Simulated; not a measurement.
All-electron atom: the bromine ion Br+ in [Ar] 3d9.5 4s2 4p4.5 (fractional occupations, a model configuration). All-electron calculation, scalar-relativistic Kohn-Sham, AM05, spin-unpolarised, spherical densities, point nucleus. Program: a radial shooting solver on a logarithmic mesh with Libxc functionals.

Unscreened Slater integrals over Kohn-Sham orbitals (hartree).

integral,value
"F0(4p,4p)",0.47438
"F2(4p,4p)",0.24752
"F0(4p,4s)",0.51257
"G1(4p,4s)",0.33941
"F0(4p,3d)",0.62001
"F2(4p,3d)",0.12711
"G1(4p,3d)",0.042126
"G3(4p,3d)",0.038878
"F0(4p,3p)",0.62172
"F2(4p,3p)",0.12202
"G0(4p,3p)",0.029883
"G2(4p,3p)",0.034708
"F0(4s,4s)",0.56286
"F0(4s,3d)",0.71929
"G2(4s,3d)",0.061040
"F0(4s,3p)",0.72187
"G1(4s,3p)",0.049170
"F0(3d,3d)",1.5797
"F2(3d,3d)",0.75752
"F4(3d,3d)",0.47681
"F0(3d,3p)",1.5857
"F2(3d,3p)",0.76155
"G1(3d,3p)",0.91813
"G3(3d,3p)",0.57042
"F0(3p,3p)",1.6079
"F2(3p,3p)",0.80630

Derived for the open shells (J is the average intra-shell exchange parameter used in DFT+U). 3d: Racah B = F2/49 - 5 F4/441 = 0.01005 hartree, C = 35 F4/441 = 0.03784 hartree, C/B = 3.76, F4/F2 = 0.629, J = (F2 + F4)/14 = 0.08817 hartree. 4p: J = F2/5 = 0.04950 hartree.

The calculation behind this took 0.12 s of wall time on one thread (processor not recorded).
